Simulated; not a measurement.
A set of 12 reactions (ligand exchange), with CCSD(T)/CBS values in kJ/mol:

```json
{"reaction": "`NCSP` + `PBS` → `PBSP` + `NCS`", "ΔE": "23.5"}
{"reaction": "`C=C[SiH2][SiH3]` + `BN` → `BN[SiH2][SiH3]` + `C=C`", "ΔE": "-33.9"}
{"reaction": "`[CH3][GeH2][CH2]N` + CH₃SH → `C[S][GeH2][CH3]` + CH₃NH₂", "ΔE": "-70.8"}
{"reaction": "`C=C(F)[SiH2]O` + H–F → `O[SiH2]F` + `C=CF`", "ΔE": "-154.5"}
{"reaction": "`NB[SiH2][SiH3]` + `NCF` → `FCN[SiH2][SiH3]` + `BN`", "ΔE": "-46.3"}
{"reaction": "`OB(F)[SiH2][SiH3]` + `[CH3][AlH][OH]` → `[CH3][AlH][O][SiH2][SiH3]` + `OBF`", "ΔE": "-120.8"}
{"reaction": "`F[SiH]([SiH3])Cl` + `NBS` → `[SiH3]NBS` + `F[SiH2]Cl`", "ΔE": "-49.6"}
{"reaction": "`C=C(F)[SiH2]O` + `O[Si](O)(O)S` → `O[SiH2]S[Si](O)(O)O` + `C=CF`", "ΔE": "-82.8"}
{"reaction": "`B[Se]CC` + `CC(O)[SiH3]` → `BOC(C)[SiH3]` + `CC[SeH]`", "ΔE": "-48.6"}
{"reaction": "`F[Si@H]1[O][Ge@H]1[SiH3]` + `O[SiH](Br)O[SiH3]` → `[SiH3]O[SiH](Br)O[SiH3]` + `F[SiH]1[O][GeH2]1`", "ΔE": "-78.9"}
{"reaction": "`[SiH3]NCS` + `OB(O)O[SiH3]` → `OB(O[SiH3])O[SiH3]` + `NCS`", "ΔE": "-26.8"}
{"reaction": "`C[SiH2][SiH2]S` + HCl → `C[SiH2][SiH2]Cl` + H₂S", "ΔE": "-35.5"}
```

Gas-phase electronic energies from the program, PBE0-D4/def2-TZVP geometries. CBS: MP2 limit from def2 TZ/QZ plus the TZ coupled-cluster correction, frozen cores. This one scheme is used for every species. DFT in def2-TZVPP. B3LYP here is the variant with VWN-RPA as its local correlation; programs differ in this. For Br, Ge, Se outer-core shells are correlated without core-valence functions, which leaves a few kJ/mol of doubt a bond. Scalar relativity is left out up to krypton. Each species was taken in one conformer, which may not be the lowest.

**Question.** Give the mean, mean absolute and largest difference (level minus CCSD(T)/CBS, kJ/mol) for: r2SCAN-D4, PBE0-D4, B3LYP-D4, r2SCAN, B3LYP, HF/def2-TZVPP, MP2/def2-TZVPP, SCS-MP2/def2-TZVPP, CCSD/def2-TZVPP, HF/def2-QZVPP, MP2/def2-QZVPP, HF/CBS(def2), MP2/CBS(def2), CCSD/CBS(def2). (An estimate is asked.)

**Answer.** Computed: 
```tsv
level	mean	mean absolute	largest
r2SCAN-D4	2.5	4.6	9.7
PBE0-D4	6.1	7.6	17.1
B3LYP-D4	-0.9	2.8	-9.5
r2SCAN	2.8	4.7	9.8
B3LYP	0.2	4.6	-11.3
HF/def2-TZVPP	-12.2	14.5	-26.7
MP2/def2-TZVPP	-2.2	3.3	-9.7
SCS-MP2/def2-TZVPP	-4.3	4.9	-11.7
CCSD/def2-TZVPP	-1.5	2.8	-5.4
HF/def2-QZVPP	-13.5	15.8	-29.0
MP2/def2-QZVPP	-2.7	3.4	-9.1
HF/CBS(def2)	-13.6	16.0	-29.5
MP2/CBS(def2)	-2.3	3.4	-7.9
CCSD/CBS(def2)	-1.6	2.3	-4.0
```

The largest T1 diagnostic in the set is 0.016, for `PBSP` (customary mark 0.02).

CCSD(T)/CBS is a level of theory with its own doubt, and the functionals carry their triple-zeta basis error, so these figures describe this set and don't rank the functionals.

Wall-clock times of runs on species here (2 to 14 atoms): PBE0-D4/def2-TZVPP single point (44 runs), 0.15 to 8.5 s each on 2 to 4 threads, plus one NVIDIA H100 GPU for 3 of the runs; B3LYP-D4/def2-TZVPP single point (44 runs), 0.25 to 14 s each on 2 to 4 threads, plus one NVIDIA H100 GPU for 3 of the runs; PBE0-D4/def2-TZVP relaxation (44 runs), 0.6 s to 4.5 min each on 2 to 4 threads, plus one NVIDIA H100 GPU for 3 of the runs; PBE0-D4/def2-TZVP vibrational analysis (31 runs), 1.2 s to 7.8 min each on 2 to 4 threads. They ran on various AMD EPYC, Arm Neoverse and Intel Xeon processors (where recorded). Some hosts and some GPUs were shared, and the program was a development build.
